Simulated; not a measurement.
Results of a calculation; reference values are marked as such.
V7+, 16 electrons, occupied as [Ne] 3s1 3p5 (not the ground configuration). Level of theory: scalar-relativistic Kohn-Sham, r2SCAN, spin-polarised, spherical densities, finite nucleus; open shells are filled with parallel spins first; meta-GGA in the generalised Kohn-Sham scheme; Fermi nuclear charge, rms radius 3.6002 fm (a radial shooting solver on a logarithmic mesh with Libxc functionals).

Normalised radial functions P(r) = r R(r), r in bohr:

r	3s up	3s down	3p up
0.002442	0.0637	0.0630	0.0010
0.003079	0.0789	0.0781	0.0016
0.003883	0.0973	0.0963	0.0025
0.004858	0.1186	0.1173	0.0038
0.006127	0.1446	0.1430	0.0058
0.007665	0.1738	0.1719	0.0089
0.009666	0.2080	0.2057	0.0136
0.01219	0.2456	0.2429	0.0209
0.01525	0.2835	0.2804	0.0314
0.01923	0.3213	0.3178	0.0474
0.02426	0.3528	0.3490	0.0708
0.03035	0.3703	0.3662	0.1030
0.03827	0.3654	0.3614	0.1491
0.04826	0.3255	0.3219	0.2109
0.06038	0.2427	0.2400	0.2867
0.07614	0.1037	0.1024	0.3800
0.09526	-0.0802	-0.0795	0.4773
0.1201	-0.3027	-0.2996	0.5689
0.1515	-0.5137	-0.5083	0.6231
0.1895	-0.6432	-0.6361	0.6048
0.239	-0.6259	-0.6184	0.4744
0.3015	-0.4009	-0.3946	0.2085
0.3771	0.0062	0.0092	-0.1619
0.4756	0.5342	0.5296	-0.6005
0.5998	0.9980	0.9886	-0.9779
0.7504	1.2132	1.2028	-1.1612
0.9464	1.1162	1.1149	-1.0921
1.184	0.7959	0.8056	-0.8202
1.493	0.4201	0.4334	-0.4694
1.883	0.1571	0.1662	-0.1963
2.356	0.0409	0.0448	-0.0593
2.971	0.0062	0.0071	-0.0109

3s up: eigenvalue -196.93 eV, 2 radial nodes at r = 0.0869, 0.376 bohr, <r> = 0.869 bohr, 90 % of the charge inside 1.27 bohr. 3s down (empty): eigenvalue -190.80 eV, 2 radial nodes at r = 0.0869, 0.376 bohr, <r> = 0.877 bohr, 90 % of the charge inside 1.29 bohr. 3p up: eigenvalue -167.66 eV, 1 radial node at r = 0.344 bohr, <r> = 0.890 bohr, 90 % of the charge inside 1.33 bohr.

Time and hardware: the calculation behind this took 0.07 s on one thread (processor not recorded).
